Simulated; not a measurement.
Reactions of `F[SiH2][SiH](F)S`.

Computed with an electronic-structure code on PBE0-D4/def2-TZVP structures; ΔE is electronic, products minus reactants. CCSD(T)/CBS is the MP2 limit (def2-TZVPP, def2-QZVPP) plus CCSD(T) − MP2 in def2-TZVPP, frozen cores. This one scheme is used for every species, atoms too. No spin–orbit coupling; open shells (•) take unrestricted orbitals. Spin–orbit coupling would lower the free atoms: a little for F, S, Si. Each species was taken in one conformer, which may not be the lowest.

Order these by ΔE at CCSD(T)/CBS, lowest first. (Best estimate.)
A. `F[SiH2][SiH](F)S` + H–F → `F[SiH](F)S` + `F[SiH3]`
B. `F[SiH2][SiH](F)S` + H₂O → `O[SiH](F)S` + `F[SiH3]`
C. `F[SiH2][SiH](F)S` → 2 F• + 4 H• + S• + 2 Si•
D. `F[SiH2][SiH](F)S` + H₂ → `F[SiH2][SiH2]S` + H–F
E. `F[SiH2][SiH](F)S` + CH₃SH → `CS[SiH](F)S` + `F[SiH3]`
F. `F[SiH2][SiH](F)S` → `F[SiH]S`• + `F[SiH2]`•
G. `F[SiH2][SiH](F)S` + H₂O → `O[SiH2][SiH](F)S` + H–F
H. `F[SiH2][SiH](F)S` + NH₃ → `N[SiH](F)[SiH2]F` + H₂S

A (-1.67 eV), B (-1.30 eV), E (-0.84 eV), H (0.00 eV), G (+0.43 eV), D (+1.15 eV), F (+3.50 eV), C (+31.82 eV).

Largest T1 diagnostic: 0.015, for `F[SiH]S`•.

Wall-clock times of runs on species here (2 to 10 atoms): PBE0-D4/def2-TZVPP single point (16 runs), 0.05 to 4.7 s each; CCSD(T)/def2-TZVPP single point (16 runs), 0.1 s to 3.2 min each. They ran on 2 to 4 threads of various AMD EPYC, Arm Neoverse and Intel Xeon processors (where recorded). Some hosts were shared with other jobs. The program was a development build.
